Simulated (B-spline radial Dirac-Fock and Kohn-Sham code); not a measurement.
**Compton profile of At¹⁷⁺**

System: the At¹⁷⁺ ion, [Xe] 4f14.

The computed values come from a radial B-spline solver: the impulse approximation on relativistic Hartree-Fock (Dirac-Fock) wave functions, averaged over the configuration. pz is in atomic units of momentum; subshell profiles are per electron, for a selection of subshells; open shells are spread over both j values by their weights.

| pz | J total | J 3d3/2 | J 4f7/2 | J 5s1/2 | J 5p3/2 |
| --- | --- | --- | --- | --- | --- |
| 1.2 | 4.316 | 0.0270 | 0.0551 | 0.154 | 0.168 |
| 1.4 | 4.194 | 0.0270 | 0.0551 | 0.128 | 0.158 |
| 1.6 | 4.058 | 0.0270 | 0.0551 | 0.104 | 0.145 |
| 1.8 | 3.914 | 0.0270 | 0.0551 | 0.0828 | 0.131 |
| 2 | 3.766 | 0.0270 | 0.0551 | 0.0657 | 0.115 |
| 2.5 | 3.410 | 0.0270 | 0.0550 | 0.0392 | 0.0746 |
| 3 | 3.113 | 0.0270 | 0.0547 | 0.0304 | 0.0431 |
| 4 | 2.699 | 0.0269 | 0.0531 | 0.0287 | 0.0170 |
| 5 | 2.361 | 0.0269 | 0.0493 | 0.0211 | 0.0150 |
| 7 | 1.658 | 0.0264 | 0.0366 | 0.00539 | 0.00866 |
| 10 | 0.9560 | 0.0241 | 0.0180 | 0.00340 | 0.00167 |
| 15 | 0.4754 | 0.0169 | 0.00424 | 0.000825 | 0.00114 |
| 20 | 0.2670 | 0.00949 | 0.000962 | 0.000324 | 0.000324 |
| 30 | 0.1051 | 0.00226 | 6.24e-05 | 0.000166 | 9.49e-05 |
| 40 | 0.04989 | 0.000520 | 5.99e-06 | 3.13e-05 | 7.07e-05 |
| 60 | 0.01619 | 3.90e-05 | < 1e-6 | 9.97e-06 | 1.66e-05 |
| 100 | 0.003604 | < 1e-6 | < 1e-6 | 4.55e-06 | 1.02e-06 |

Question: What is the peak value J(0), and which subshell contributes most to it?

Answer: J(0) = 4.656. The 5p3/2 subshell gives the largest part, 16 %.

Mean momentum ⟨p⟩ by subshell (a.u.): 1s1/2 96.3, 2s1/2 34.3, 2p1/2 44.8, 2p3/2 37.7, 3s1/2 17.2, 3p1/2 20.5, 3p3/2 18.4, 3d3/2 22.1, 3d5/2 21.4, 4s1/2 9.08, 4p1/2 10.2, 4p3/2 9.33, 4d3/2 10.4, 4d5/2 10.1, 4f5/2 10.9, 4f7/2 10.8, 5s1/2 4.61, 5p1/2 4.99, 5p3/2 4.65.
